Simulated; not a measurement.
Reactions of `NB1BC1`.

Gas-phase electronic energies from the program, PBE0-D4/def2-TZVP geometries. CBS: MP2 limit from def2 TZ/QZ plus the TZ coupled-cluster correction, frozen cores. This one scheme is used for every species, atoms too. DFT in def2-TZVPP. Open shells (•) are unrestricted, without spin–orbit coupling. Spin–orbit coupling would lower the free atoms: a little for B, C. Elements past krypton have def2 core potentials. For Br, I outer-core shells are correlated without core-valence functions, so the limit isn't a true one: a few kJ/mol of doubt a bond, and 10 to 20 or more in all where bonds break to atoms. Scalar relativity is left out up to krypton. One conformer a species, not always the lowest. Close contacts that the SMILES don't draw, and that count in the energies: H···B 1.43 Å in `B1BC1`; H···B 1.43 Å in `IB1BC1`; H···B 1.49 Å in `BrB1BC1`.

```csv
reaction,ωB97M-V (kJ/mol)
`NB1BC1` + H₂ → `B1BC1` + NH₃,72
`NB1BC1` + HI → `IB1BC1` + NH₃,44
`NB1BC1` + H₂O → `OB1BC1` + NH₃,-14
`NB1BC1` + `[SiH3]S` → `[SiH3]SB1BC1` + NH₃,40
`NB1BC1` + HBr → `BrB1BC1` + NH₃,38
`NB1BC1` + H–F → `FB1BC1` + NH₃,-22
`NB1BC1` → 2 B• + C• + 5 H• + N•,3430
```

Task: Give the CCSD(T)/CBS values in the same order. (An estimate is asked.)

Result: the program gave: 66, 30, -11, 31, 28, -18, 3376 kJ/mol.

Largest T1 diagnostic: 0.014, for `[SiH3]SB1BC1`.

Wall-clock times of runs on species here (2 to 11 atoms): PBE0-D4/def2-TZVPP single point (14 runs), 0.05 to 3.5 s each; PBE0-D4/def2-TZVP vibrational analysis (14 runs), 0.15 s to 2.1 min each. They ran on 2 to 4 threads of various AMD EPYC and Arm Neoverse processors (where recorded). Some hosts were shared with other jobs. The program was a development build.
